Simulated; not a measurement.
Results of a calculation; reference values are marked as such.
Question: All-electron atom: the curium ion Cm5+ in [Rn] 5f5. Level of theory: scalar-relativistic Kohn-Sham, PBE, spin-unpolarised, spherical densities, point nucleus (a radial shooting solver on a logarithmic mesh with Libxc functionals). Some entries of the table are withheld. Estimate them.

| orbital | occ. | eigenvalue (eV) | r(max) (bohr) |
|---|---|---|---|
| 1s | 2 | -129045.5 | (1) |
| 2s | 2 | -24580.21 | 0.04511 |
| 2p | 6 | -20084.60 | 0.03909 |
| 3s | 2 | -6338.891 | 0.1281 |
| 3p | 6 | -5104.800 | 0.1321 |
| 3d | 10 | (2) | 0.1082 |
| 4s | 2 | (3) | 0.2846 |
| 4p | 6 | -1300.741 | 0.3065 |
| 4d | 10 | (4) | 0.3092 |
| 4f | 14 | -530.7723 | 0.2663 |
| 5s | 2 | -434.2271 | (5) |
| 5p | 6 | -307.0472 | 0.6517 |
| 5d | 10 | -179.9435 | 0.7293 |
| 6s | 2 | -110.7352 | 1.213 |
| 6p | 6 | -77.7259 | 1.432 |
| 5f | 5 | -62.8534 | 0.8958 |

Answer: 
(1) 1s r(max) (bohr): 0.007486
(2) 3d eigenvalue (eV): -4110.631
(3) 4s eigenvalue (eV): -1702.792
(4) 4d eigenvalue (eV): -922.6170
(5) 5s r(max) (bohr): 0.5845

Run time: the run behind this took 0.15 s of wall time on one thread (processor not recorded).
